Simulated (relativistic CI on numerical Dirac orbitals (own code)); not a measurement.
One change at a time: Np65+

Base calculation: Dirac-Coulomb-Breit CI, orbitals from a KLI potential per configuration, model QED (radiative potential, 1s self-energy scaled to tabulated hydrogen-like ionisation energies), unscaled Slater integrals.

Configuration list (outside the closed core [Ne]): 3s2 3p6 3d10, 3s2 3p6 3d9 4s, 3s2 3p6 3d9 4p, 3s2 3p6 3d9 4d, 3s2 3p5 3d10 4s, 3s2 3p6 3d9 4f, 3s2 3p5 3d10 4p, 3s2 3p6 3d8 4s2, 3s2 3p6 3d8 4s 4p, 3s2 3p5 3d10 4d, 3s2 3p6 3d9 5s, 3s 3p6 3d10 4s, 3s2 3p5 3d10 4f, 3s2 3p6 3d8 4s 4d, 3s2 3p6 3d8 4p2, 3s2 3p6 3d9 5p, 3s2 3p5 3d9 4s2, 3s2 3p6 3d8 4p 4d, 3s2 3p6 3d9 5d, 3s 3p6 3d10 4p, 3s2 3p5 3d9 4s 4p, 3s2 3p6 3d9 5f, 3s2 3p6 3d9 5g, 3s2 3p6 3d8 4d2, 3s2 3p5 3d9 4s 4d, 3s 3p6 3d10 4d, 3s2 3p5 3d9 4p2, 3s2 3p4 3d10 4s2, 3s 3p6 3d9 4s2, 3s2 3p5 3d10 5s, 3s2 3p6 3d9 6s, 3s 3p6 3d10 4f, 3s2 3p5 3d9 4p 4d, 3s2 3p6 3d9 6p, 3s2 3p5 3d10 5p, 3s2 3p6 3d9 6d. Levels of other configurations are missing.

Variants: (1) P86 correlation estimate; (2) QED terms removed; (3) only the first 3 configurations. Shifts of the energy above 3s2 3p6 3d10 1S_0, in eV, for the lowest level and the first level of each name with at least 55 % of one term (blank where a level changes its place among those of its configuration and J or its character, or is not in the variant):

```tsv
Level	Base	Δ(1)	Δ(2)	Δ(3)
3s2 3p6 3d10 1S_0	0.00	0.00	0.00	0.00
3s2 3p6 3d9 4s 3D_3	2757.02	+1.72	-4.03	-0.98
3s2 3p6 3d9 4s 1D_2	2759.78	+1.72	-4.03	-0.97
3s2 3p6 3d9 4s 3D_1	2956.18	+1.72	-4.49	-1.07
3s2 3p6 3d9 4s 3D_2	2957.75	+1.72	-4.49	-1.15
3s2 3p6 3d9 4p 3F°_2	3103.29	+1.80	-1.16	-1.21
3s2 3p6 3d9 4p 3F°_4	3251.83	+1.80	-0.83	-1.15
3s2 3p6 3d9 4p 1P°_1	3255.82	+1.80	-0.85	-0.03
3s2 3p6 3d9 4p 3D°_3	3259.07	+1.80	-0.83	-1.33
3s2 3p6 3d9 4p 3P°_0	3446.91	+1.80	-1.29	-0.90
3s2 3p5 3d10 4s 3P°_2	3486.68	+2.07	-2.19	
3s2 3p5 3d10 4s 1P°_1	3491.27	+2.07	-2.19	
3s2 3p6 3d9 4d 1P_1	3530.09	+1.91	-0.17	
3s2 3p6 3d9 4d 3G_5	3532.45	+1.91	-0.17
```

At this charge energies of transitions that change n are usually good to better than 1 %, and those within a shell (Δn = 0) to a few per cent.

Ionisation energy from one configuration of each of the two ions, the ground ones as tabulated or assumed: base 7607.01 eV; P86 correlation estimate 7609.36 eV. The NIST ASD value (theoretical) is 7610 ± 30 eV.

LS names give the leading component of a level, which can be under half, so a name can repeat, a term be missing and a line seem to break the LS rules.

Cost: 4 timed runs behind this needed 0.15 to 5.4 s of wall time each, on one thread (processor not recorded).
